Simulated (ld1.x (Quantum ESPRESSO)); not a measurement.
Building the ultrasoft potential for tantalum (Ta) (BLYP, scalar-relativistic).

ld1.x (Quantum ESPRESSO) 7.5 input, shortened:

```
&input
   title='Ta', zed=73., rel=1, dft='BLYP', iswitch=3,
   config='[Xe] 4f14 5d2 6s0 6p0'
 /
 &inputp
   pseudotype=3, tm=.true., lloc=-1, rcloc=2.05,
   nlcc=.true., rcore=0.95
 /
6
5S  1  0   2.00   0.00  2.05  2.15  0.0
6S  2  0   0.00   0.00  2.05  2.15  0.0
5P  2  1   6.00   0.00  1.65  1.75  0.0
6P  3  1   0.00   0.00  1.65  1.75  0.0
5D  3  2   2.00   0.00  2.45  2.90  0.0
5D  3  2   0.00  -0.30  2.45  2.90  0.0
 &test
   configts(1)='5s2 5p6 5d2 6s0 6p0'
 /
```

Problem. Is the overlap operator S = 1 + Σ q|β⟩⟨β| positive definite (Bessel basis up to 400 Ry)?

Solution. No: its lowest eigenvalue is -0.059, in the s channel, so the generalised eigenproblem breaks down once the basis is large enough.

Test run stopped at test 1 of 7 (negative rho).

A Bessel basis up to 400 Ry misses an occupied level by 0.66 Ry, so cutoffs and ghosts were not judged. Its overlap operator is not positive definite in a basis up to 400 Ry (lowest eigenvalue s -0.06), so the file is unfit for use: the generalised eigenproblem breaks down once the basis is large enough, and its test numbers describe a broken file.

The calculation behind this took 2.7 s (wall time) on one thread (processor not recorded).
